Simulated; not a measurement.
**Nudged elastic band run: CH₉NO₂Si**

input.yaml

```yaml
crystal:
  periodic: [false, false, false]
  atoms:
    - { symbol: Si, position_ang: [-0.999453, 0.020655, -0.374447] }
    - { symbol: O, position_ang: [0.737657, 0.30994, -0.087605] }
    - { symbol: C, position_ang: [1.543865, -0.733503, 0.544015] }
    - { symbol: H, position_ang: [-1.730165, -0.115078, 0.940171] }
    - { symbol: H, position_ang: [-1.37405, 1.182771, -1.248166] }
    - { symbol: "N", position_ang: [-1.302125, -1.490491, -1.229918] }
    - { symbol: H, position_ang: [0.565746, 1.837817, 0.742854] }
    - { symbol: O, position_ang: [0.012925, 2.584721, 1.125018] }
    - { symbol: H, position_ang: [2.583391, -0.374875, 0.55563] }
    - { symbol: H, position_ang: [1.214623, -0.926182, 1.583332] }
    - { symbol: H, position_ang: [1.487925, -1.673536, -0.033754] }
    - { symbol: H, position_ang: [-1.601943, -2.336595, -0.754896] }
    - { symbol: H, position_ang: [-1.148393, -1.602883, -2.227828] }
    - { symbol: H, position_ang: [0.009996, 3.317237, 0.465592] }
basis:
  gaussian: { orbitals: "6-31G" }
hamiltonian:
  xc: pbe
  dispersion: d4
neb:
  order_check: false
  images: 5
  f_tol: 0.2
  max_iterations: 60
  final_atoms:
    - { symbol: Si, position_ang: [-1.85538772, 0.89256309, -0.31231636] }
    - { symbol: O, position_ang: [1.28360467, 0.20519432, -0.13841379] }
    - { symbol: C, position_ang: [2.21822596, -0.54579212, 0.68609934] }
    - { symbol: H, position_ang: [-3.17034714, 0.82068611, 0.42839484] }
    - { symbol: H, position_ang: [-2.02110121, 1.5353871, -1.67970352] }
    - { symbol: "N", position_ang: [-1.21177445, -0.76670906, -0.73754507] }
    - { symbol: H, position_ang: [0.48654921, -0.37207101, -0.43302221] }
    - { symbol: O, position_ang: [-0.72535773, 1.64321755, 0.75246082] }
    - { symbol: H, position_ang: [1.7398047, -0.96434419, 1.59416402] }
    - { symbol: H, position_ang: [2.68668922, -1.37051781, 0.11645765] }
    - { symbol: H, position_ang: [3.00702493, 0.15446493, 0.99665447] }
    - { symbol: H, position_ang: [-1.41896168, -1.54764272, -0.11019746] }
    - { symbol: H, position_ang: [-1.25437073, -1.04795556, -1.71993857] }
    - { symbol: H, position_ang: [0.23540097, 1.36351737, 0.55690382] }
  initial_path:
    images:
      - { positions_ang: [[-0.999453, 0.020655, -0.374447], [0.737657, 0.30994, -0.087605], [1.543865, -0.733503, 0.544015], [-1.730165, -0.115078, 0.940171], [-1.37405, 1.182771, -1.248166], [-1.302125, -1.490491, -1.229918], [0.565746, 1.837817, 0.742854], [0.012925, 2.584721, 1.125018], [2.583391, -0.374875, 0.55563], [1.214623, -0.926182, 1.583332], [1.487925, -1.673536, -0.033754], [-1.601943, -2.336595, -0.754896], [-1.148393, -1.602883, -2.227828], [0.009996, 3.317237, 0.465592]] }
      - { positions_ang: [[-1.02417336, 0.13722878, -0.33597786], [0.82141707, 0.31937357, -0.10217212], [1.55916922, -0.73098284, 0.53845892], [-1.69998116, -0.06530313, 0.97188552], [-1.34055847, 1.2060977, -1.29745947], [-1.31907486, -1.37404066, -1.16998491], [0.59696134, 1.67938284, 0.68047773], [-0.12696484, 2.39453917, 1.01970519], [2.60740683, -0.41910883, 0.59489504], [1.18807776, -0.92250516, 1.55767093], [1.48990433, -1.65942931, -0.04963916], [-1.51401676, -2.22767497, -0.68348247], [-1.12874978, -1.50102266, -2.15529571], [-0.10941835, 3.1634435, 0.43091638]] }
      - { positions_ang: [[-1.04889372, 0.25380257, -0.29750871], [0.90517714, 0.32880715, -0.11673925], [1.57447345, -0.72846268, 0.53290283], [-1.66979731, -0.01552827, 1.00360004], [-1.30706693, 1.2294244, -1.34675294], [-1.33602472, -1.25759031, -1.11005182], [0.62817668, 1.52094867, 0.61810147], [-0.26685468, 2.20435735, 0.91439237], [2.63142267, -0.46334266, 0.63416007], [1.16153253, -0.91882831, 1.53200986], [1.49188366, -1.64532263, -0.06552431], [-1.42609052, -2.11875495, -0.61206894], [-1.10910655, -1.39916233, -2.08276342], [-0.2288327, 3.00964999, 0.39624076]] }
      - { positions_ang: [[-1.07361408, 0.37037635, -0.25903957], [0.98893722, 0.33824072, -0.13130637], [1.58977767, -0.72594252, 0.52734675], [-1.63961347, 0.0342466, 1.03531456], [-1.2735754, 1.25275111, -1.39604641], [-1.35297458, -1.14113997, -1.05011874], [0.65939202, 1.36251451, 0.5557252], [-0.40674451, 2.01417552, 0.80907956], [2.6554385, -0.50757649, 0.67342511], [1.13498729, -0.91515147, 1.50634878], [1.493863, -1.63121594, -0.08140947], [-1.33816429, -2.00983492, -0.54065541], [-1.08946333, -1.29730199, -2.01023113], [-0.34824704, 2.85585649, 0.36156514]] }
      - { positions_ang: [[-1.33420529, 0.5444386, -0.2767985], [1.0871597, 0.29389192, -0.13367551], [1.79926043, -0.66589239, 0.58026428], [-2.14985803, 0.2963931, 0.83300799], [-1.52275067, 1.3469631, -1.49059878], [-1.30590787, -1.01632967, -0.94592751], [0.60177775, 0.78431933, 0.22614273], [-0.51294892, 1.89052287, 0.79020664], [2.35022723, -0.65983239, 0.98033808], [1.65222127, -1.06694025, 1.04305174], [1.99825031, -1.03598898, 0.27794518], [-1.36509675, -1.85577085, -0.39716943], [-1.14443246, -1.21418651, -1.91346695], [-0.15369771, 2.35841012, 0.42667803]] }
      - { positions_ang: [[-1.59479651, 0.71850085, -0.29455743], [1.18538218, 0.24954312, -0.13604465], [2.0087432, -0.60584226, 0.63318181], [-2.66010258, 0.5585396, 0.63070141], [-1.77192594, 1.4411751, -1.58515115], [-1.25884116, -0.89151936, -0.84173629], [0.54416348, 0.20612416, -0.10343974], [-0.61915332, 1.76687021, 0.77133373], [2.04501596, -0.81208829, 1.28725105], [2.16945524, -1.21872903, 0.5797547], [2.50263762, -0.44076203, 0.63729983], [-1.39202921, -1.70170679, -0.25368344], [-1.1994016, -1.13107104, -1.81670276], [0.04085163, 1.86096374, 0.49179093]] }
      - { positions_ang: [[-1.85538772, 0.89256309, -0.31231636], [1.28360467, 0.20519432, -0.13841379], [2.21822596, -0.54579212, 0.68609934], [-3.17034714, 0.82068611, 0.42839484], [-2.02110121, 1.5353871, -1.67970352], [-1.21177445, -0.76670906, -0.73754507], [0.48654921, -0.37207101, -0.43302221], [-0.72535773, 1.64321755, 0.75246082], [1.7398047, -0.96434419, 1.59416402], [2.68668922, -1.37051781, 0.11645765], [3.00702493, 0.15446493, 0.99665447], [-1.41896168, -1.54764272, -0.11019746], [-1.25437073, -1.04795556, -1.71993857], [0.23540097, 1.36351737, 0.55690382]] }
```

Run as:

```bash
$ dft run input.yaml --threads 1 --pin off --max-ram 2048MiB --backend cpu --events-out ev --progress --plain --runs-dir out
```

Output, in part (warnings, iteration lines, the closing report on the highest movable image, with atoms numbered from 0):

```
NEB end point (image 0): max|allowed force component| = 9.141e-3 eV/Å (the criterion of neb.relax_end_points is 4.000e-2)
NEB end point (image 6): max|allowed force component| = 1.683e-2 eV/Å (the criterion of neb.relax_end_points is 4.000e-2)
NEB iter   1: max|band force component| = 1.575e2 eV/Å  barrier→ = 52.7166 eV  barrier← = 52.9617 eV  Δτ_max = 0.2000 Å  (183 SCF iters)
NEB iter   2: max|band force component| = 1.005e2 eV/Å  barrier→ = 34.3271 eV  barrier← = 34.5721 eV  Δτ_max = 0.2000 Å  (150 SCF iters)
NEB iter   3: max|band force component| = 3.276e1 eV/Å  barrier→ = 13.7669 eV  barrier← = 14.0119 eV  Δτ_max = 0.1988 Å  (149 SCF iters)
NEB iter   4: max|band force component| = 1.568e1 eV/Å  barrier→ = 6.4531 eV  barrier← = 6.6981 eV  Δτ_max = 0.2000 Å  (150 SCF iters)
NEB iter   5: max|band force component| = 7.868e0 eV/Å  barrier→ = 2.3172 eV  barrier← = 2.5622 eV  Δτ_max = 0.1995 Å  (146 SCF iters)
NEB iter   6: max|band force component| = 3.374e0 eV/Å  barrier→ = 1.0560 eV  barrier← = 1.3010 eV  Δτ_max = 0.1985 Å  (141 SCF iters)
NEB iter   7: max|band force component| = 3.422e0 eV/Å  barrier→ = 1.0120 eV  barrier← = 1.2570 eV  Δτ_max = 0.1015 Å  (142 SCF iters)
NEB iter   8: max|band force component| = 1.297e0 eV/Å  barrier→ = 0.8892 eV  barrier← = 1.1342 eV  Δτ_max = 0.1665 Å  (140 SCF iters)
NEB iter   9: max|band force component| = 1.206e0 eV/Å  barrier→ = 0.8094 eV  barrier← = 1.0545 eV  Δτ_max = 0.1922 Å  (139 SCF iters)
NEB iter  10: max|band force component| = 1.047e0 eV/Å  barrier→ = 0.7501 eV  barrier← = 0.9951 eV  Δτ_max = 0.1546 Å  (143 SCF iters)
NEB iter  11: max|band force component| = 4.116e-1 eV/Å  barrier→ = 0.6994 eV  barrier← = 0.9445 eV  CI = image 2  Δτ_max = 0.1367 Å  (140 SCF iters)
NEB iter  12: max|band force component| = 3.860e-1 eV/Å  barrier→ = 0.6538 eV  barrier← = 0.8988 eV  CI = image 2  Δτ_max = 0.1997 Å  (139 SCF iters)
NEB iter  13: max|band force component| = 2.574e-1 eV/Å  barrier→ = 0.6094 eV  barrier← = 0.8545 eV  CI = image 2  Δτ_max = 0.2000 Å  (127 SCF iters)
NEB iter  14: max|band force component| = 1.106e0 eV/Å  barrier→ = 0.8138 eV  barrier← = 1.0588 eV  CI = image 2  Δτ_max = 0.1004 Å  (143 SCF iters)
NEB iter  15: max|band force component| = 8.681e-1 eV/Å  barrier→ = 0.7558 eV  barrier← = 1.0008 eV  CI = image 2  Δτ_max = 0.1969 Å  (138 SCF iters)
NEB iter  16: max|band force component| = 3.254e-1 eV/Å  barrier→ = 0.6633 eV  barrier← = 0.9083 eV  CI = image 2  Δτ_max = 0.1969 Å  (144 SCF iters)
NEB iter  17: max|band force component| = 2.874e-1 eV/Å  barrier→ = 0.6502 eV  barrier← = 0.8953 eV  CI = image 2  Δτ_max = 0.1181 Å  (139 SCF iters)
NEB iter  18: max|band force component| = 2.010e-1 eV/Å  barrier→ = 0.6408 eV  barrier← = 0.8859 eV  CI = image 2  Δτ_max = 0.1535 Å  (132 SCF iters)
NEB iter  19: max|band force component| = 1.792e-1 eV/Å  barrier→ = 0.6307 eV  barrier← = 0.8758 eV  CI = image 2  Δτ_max = 0.0000 Å  (272 SCF iters)
Total energy: -14630.53479992 eV, -537.6622369645 hartree
Atom 0 at    -1.097407     0.489709    -0.124968 Å, force    -0.007996    -0.042741    -0.015436 eV/Å
Atom 1 at     0.913880     0.249099     0.062786 Å, force    -0.194206    -0.052173    -0.005936 eV/Å
Atom 2 at     1.676077    -0.871592     0.583838 Å, force    -0.040448     0.181985    -0.043521 eV/Å
Atom 3 at    -1.649587     0.269570     1.261396 Å, force     0.021914     0.019332     0.000349 eV/Å
Atom 4 at    -1.892354     1.250523    -1.185635 Å, force     0.028563     0.025304     0.025057 eV/Å
Atom 5 at    -1.335640    -1.106185    -0.898389 Å, force     0.018703    -0.027590     0.031949 eV/Å
Atom 6 at     0.891001     1.315044     0.390818 Å, force     0.072082     0.008010     0.000771 eV/Å
Atom 7 at    -0.185123     2.147707     0.379571 Å, force     0.050573     0.049550     0.009021 eV/Å
Atom 8 at     1.880657    -0.741910     1.660734 Å, force     0.005579    -0.047635     0.007282 eV/Å
Atom 9 at     1.077285    -1.782003     0.423479 Å, force     0.029864    -0.017745    -0.022964 eV/Å
Atom 10 at     2.620381    -0.953517     0.022104 Å, force     0.031038    -0.035611     0.048680 eV/Å
Atom 11 at    -1.154627    -1.998080    -0.442831 Å, force    -0.008825    -0.014174    -0.021670 eV/Å
Atom 12 at    -1.493706    -1.181713    -1.899885 Å, force     0.001496    -0.021428    -0.018718 eV/Å
Atom 13 at    -0.250837     2.913343    -0.233019 Å, force    -0.008337    -0.025085     0.005137 eV/Å
Dipole moment:     0.411412    -0.254446    -0.162046 e Å
```

The run converged. The threshold of 0.2 eV/Å is loose, so the images may lie well off the minimum-energy path. The order of the stationary point at the top wasn't checked. The orbitals stay closed-shell, which can raise the energy where a bond breaks towards radicals; this wasn't checked here. Limits of this set-up: no polarisation functions.

Final band (atoms are numbered from 1 in the order of the input):

```csv
image,path coordinate (Å),energy (kJ/mol),Si1–O2 (Å),H7–O8 (Å),Si1–O8 (Å)
0,0.00,0.0,1.78,1.00,3.14
1,2.06,4.4,1.78,1.01,3.06
2,4.12,60.9,2.03,1.36,1.96
3,6.10,4.1,3.60,1.73,1.78
4,8.08,-15.7,3.25,2.58,1.73
5,10.06,-19.2,3.26,2.62,1.72
6,12.04,-23.6,3.22,2.63,1.72
```

The run took 4.5 min on 1 thread of Intel(R) Xeon(R) Platinum 8488C (Sapphire Rapids), with other jobs on the host, peak memory 0.14 GiB.
